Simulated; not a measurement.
Isolated molecules relaxed with PBE0-D4/def2-TZVP; ΔE leaves out vibrations. CBS: MP2 limit from def2 TZ/QZ plus the TZ coupled-cluster correction, frozen cores. This one scheme is used for every species. Functionals use def2-TZVPP. One conformer a species, not always the lowest.

`CS[SiH](F)[SiH3]` + NH₃ → `CS[SiH](N)[SiH3]` + H–F  (ligand exchange at the Si–F bond)

```
         level  ΔE (kJ/mol)
        B2PLYP         88.6
  HF/CBS(def2)         99.1
 MP2/CBS(def2)         75.5
CCSD/CBS(def2)         81.5
```

Q: What does CCSD(T)/CBS give? (Best estimate.)

A: the program gave: +79.2 kJ/mol. The listed levels differ from it by 9.4, 19.9, -3.7, 2.3 kJ/mol.

Largest T1 diagnostic among the species: 0.012.

In def2-TZVPP, CCSD(T) changes the Hartree–Fock value by −17.4 kJ/mol (the triples alone add −2.3 kJ/mol) and MP2 changes it by −21.1 kJ/mol. The D4 term adds −10.5 kJ/mol with B3LYP and −6.0 kJ/mol with PBE0; it sums over pairs of atoms, weighted by their polarisabilities, and B3LYP, whose exchange is more repulsive, gets the larger term.

B3LYP here is the variant with VWN-RPA as its local correlation; programs differ in this.

CCSD(T)/CBS has its own doubt, a few kJ/mol and more with outer-core shells, so smaller differences from it don't rank the levels.

Wall times of runs on species here: PBE0-D4/def2-TZVP relaxation (4 runs), 0.76 to 52 s each. They ran on 2 to 4 threads of AMD EPYC 7R13 or Intel Xeon Platinum 8488C (where recorded), plus one NVIDIA H100 GPU for one of the runs. Some shared hosts and GPUs; development build.
